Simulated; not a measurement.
Reactions of `CCCC(C(C)=O)C(C)=O`.

Gas-phase electronic energies from the program, PBE0-D4/def2-TZVP geometries. CCSD(T)/CBS is the MP2 limit (def2-TZVPP, def2-QZVPP) plus CCSD(T) − MP2 in def2-TZVPP, frozen cores. This one scheme is used for every species. Each species was taken in one conformer, which may not be the lowest.

**Question.** Order these by ΔE at CCSD(T)/CBS, lowest first. (Best estimate.)
A. `CCCC(C(C)=O)C(C)=O` + `NC#CO` → `COC#CN` + `CCC(C(C)=O)C(C)=O`
B. `CCCC(C(C)=O)C(C)=O` + CH₄ → `CC(=O)C(C)C(C)=O` + propane
C. `CCCC(C(C)=O)C(C)=O` + CH₃OH → `CCCOC` + `CC(=O)CC(C)=O`
D. `CCCC(C(C)=O)C(C)=O` + H₂ → `CC(=O)CC(C)=O` + propane
E. `CCCC(C(C)=O)C(C)=O` + `CCCl` → `CCC(C)Cl` + `CC(=O)C(C)C(C)=O`
F. `CCCC(C(C)=O)C(C)=O` + `N=CF` → `C/N=C\F` + `CCC(C(C)=O)C(C)=O`

**Answer.** D (-54.3 kJ/mol), E (-14.4 kJ/mol), B (+8.6 kJ/mol), F (+19.5 kJ/mol), C (+32.1 kJ/mol), A (+41.7 kJ/mol).

Largest T1 diagnostic: 0.015, for `CC(=O)CC(C)=O`.

Wall times of runs on species here: PBE0-D4/def2-TZVP vibrational analysis (12 runs), 0.15 s to 3.7 min each. They ran on 2 to 8 threads of various Arm Neoverse and Intel Xeon processors (where recorded). Some shared hosts; development build.
